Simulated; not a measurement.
The numbers below are computed, except where a source is named.
Species: Rg I. Configuration: [Rn] 5f14 6d10 7s1 (a chosen configuration; the ground configuration is not known).

Level of theory: Dirac Kohn-Sham, BLYP, spin-unpolarised, spherical densities, finite nucleus; Fermi nuclear charge, rms radius 6.05 fm (estimated from 0.836 A^(1/3) + 0.57 fm) (a radial shooting solver on a logarithmic mesh with Libxc functionals).

Energy parts (eV):
part                       energy
total                 -1257142.91
kinetic                1775885.55
electron-nucleus      -3464483.94
Hartree                 450289.08
exchange-correlation    -18833.61

Orbitals (lengths in bohr, moments of r in powers of bohr):
| orbital | occ. | eigenvalue (eV) | <r> | <r^2> |
|---|---|---|---|---|
| 1s1/2 | 2 | -186725.0 | 0.009997 | 0.0001456 |
| 2s1/2 | 2 | -37757.99 | 0.04099 | 0.002070 |
| 2p1/2 | 2 | -36798.91 | 0.03187 | 0.001336 |
| 2p3/2 | 4 | -26497.87 | 0.04508 | 0.002484 |
| 3s1/2 | 2 | -10080.10 | 0.1085 | 0.01367 |
| 3p1/2 | 2 | -9604.918 | 0.1003 | 0.01193 |
| 3p3/2 | 4 | -7120.762 | 0.1239 | 0.01790 |
| 3d3/2 | 4 | -6367.925 | 0.1056 | 0.01311 |
| 3d5/2 | 6 | -5938.363 | 0.1120 | 0.01463 |
| 4s1/2 | 2 | -2855.256 | 0.2330 | 0.06154 |
| 4p1/2 | 2 | -2622.165 | 0.2284 | 0.05968 |
| 4p3/2 | 4 | -1917.530 | 0.2715 | 0.08384 |
| 4d3/2 | 4 | -1552.691 | 0.2630 | 0.07972 |
| 4d5/2 | 6 | -1437.735 | 0.2746 | 0.08662 |
| 4f5/2 | 6 | -958.5729 | 0.2540 | 0.07447 |
| 4f7/2 | 8 | -924.8975 | 0.2593 | 0.07750 |
| 5s1/2 | 2 | -726.9141 | 0.4621 | 0.2391 |
| 5p1/2 | 2 | -623.1295 | 0.4698 | 0.2483 |
| 5p3/2 | 4 | -423.0984 | 0.5552 | 0.3460 |
| 5d3/2 | 4 | -271.4244 | 0.5888 | 0.3929 |
| 5d5/2 | 6 | -242.9532 | 0.6147 | 0.4281 |
| 6s1/2 | 2 | -124.6790 | 0.9543 | 1.015 |
| 6p1/2 | 2 | -88.0254 | 1.023 | 1.171 |
| 5f5/2 | 6 | -65.3197 | 0.7234 | 0.6104 |
| 5f7/2 | 8 | -59.4943 | 0.7413 | 0.6414 |
| 6p3/2 | 4 | -48.0442 | 1.266 | 1.800 |
| 7s1/2 | 1 | -8.3217 | 2.591 | 7.659 |
| 6d3/2 | 4 | -8.0502 | 1.764 | 3.669 |
| 6d5/2 | 6 | -5.3293 | 1.953 | 4.563 |

The highest occupied level is 6d5/2 at -5.329 eV. The electron density at the nucleus is 3.199e+07 e/bohr^3. The density falls to 0.001 e/bohr^3 at r = 4.40 bohr. Summed over all electrons, <r^2> = 79.34 bohr^2, which gives a Langevin (diamagnetic) susceptibility term of -62.8 x 10^-6 cm^3/mol.

Run time: the calculation behind this took 0.2 s of wall time on one thread (processor not recorded).
